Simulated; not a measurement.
All-electron atom: the astatine ion At3+ in [Xe] 4f14 5d8 6s2 6p2 5f2 (not the ground configuration). Method: scalar-relativistic Kohn-Sham, LDA (Slater exchange, VWN5 correlation), spin-unpolarised, spherical densities, point nucleus; computed with a radial shooting solver on a logarithmic mesh with Libxc functionals.

X-ray form factor f0, the Fourier transform of the density (f0(0) = 82):

sin(theta)/lambda (1/angstrom)  f0 (electrons)
0.05                                    81.050
0.1                                     78.486
0.15                                    74.951
0.2                                     71.050
0.25                                    67.165
0.3                                     63.473
0.4                                     56.812
0.5                                     51.040
0.6                                     46.041
0.8                                     37.990
1                                       31.805
1.25                                    25.744
1.5                                     21.194
2                                       15.846

The run behind this took 0.26 s of wall time on one thread (processor not recorded).
